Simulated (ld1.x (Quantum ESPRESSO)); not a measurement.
## Wu–Cohen RRKJ dataset for gadolinium (Gd), scalar-relativistic all-electron reference.

ld1.x (Quantum ESPRESSO) 7.5 input, shortened:

```
&input
   title='Gd', zed=64., rel=1, dft='WC', iswitch=3,
   config='[Xe] 4f7 5d1 6s1 6p0'
 /
 &inputp
   pseudotype=2, tm=.false., rho0=0.02, lloc=1,
   nlcc=.true., new_core_ps=.true., rcore=0.45
 /
4
5S  1  0   2.00   0.00  1.30  1.30  0.0
5D  3  2   1.00   0.00  2.90  2.90  0.0
4F  4  3   7.00   0.00  0.70  0.70  0.0
5P  2  1   6.00   0.00  1.65  1.65  0.0
 &test
   configts(1)='4f7 5s2 5p6 5d1 6s1 6p0'
 /
```

Occupied shells without a wave of their own: 6s. They enter only through the test configuration that unscreens the potential, and ld1.x also counts them in the model core charge.

All-electron outer shells of the reference configuration (Wu–Cohen, scalar-relativistic, ld1.x):

```csv
shell,level (eV),outermost node (bohr),outermost maximum (bohr)
4p,-282.59,0.29,0.54
4d,-154.00,0.27,0.56
5s,-56.11,0.65,1.20
5p,-33.62,0.70,1.35
4f,-15.07,–,0.56
6s,-9.27,1.59,3.21
5d,-8.43,0.79,1.92
6p,-5.66,1.90,4.02
```

Question: Does the generator finish with these settings?

Answer: Yes, a potential is produced.

Question: Estimate the cutoffs (Ry, on a coarse ladder) from which the occupation-weighted sum of valence levels, in a spherical-Bessel basis at the reference potential, stays within 10 and 1 mRy of its value at 400 Ry.

Answer: over 300 Ry and over 300 Ry.

Question: What does a ghost test show?

Answer: No extra level below or beside the all-electron valence levels (s, d, f, p tested).

Question: Which valence shell sets the plane-wave cutoff?

Answer: 4f: its level needs over 300 Ry to come within 1 mRy, against 100 Ry for 5s.

Question: Tests: 4f7 5s2 5p6 5d1 6s2 6p0; 4f7 5s2 5p6 5d1 6s0 6p0; 4f7 5s2 5p6 5d0 6s0 6p0; 4f6 5s2 5p6 5d1 6s2 6p0; 4f7 5s2 5p6 5d2 6s0 6p0; 4f7 5s2 5p6 5d0 6s2 6p0; 4f7 5s2 5p6 5d1 6s0 6p1. Which has the largest error in its energy relative to the reference configuration, and how large is it?

Answer: 4f7 5s2 5p6 5d0 6s0 6p0, with -947 meV (all-electron minus pseudo) on +31.78 eV.

ld1.x takes every shell without a wave as core, so the model core holds the 6s electrons as well and exchange and correlation see them twice. This cancels in the reference configuration, but the file is broken for other ones, and its errors say nothing about a proper core correction.

Timing: the calculation behind this needed 4.6 s of wall time on one thread (processor not recorded).
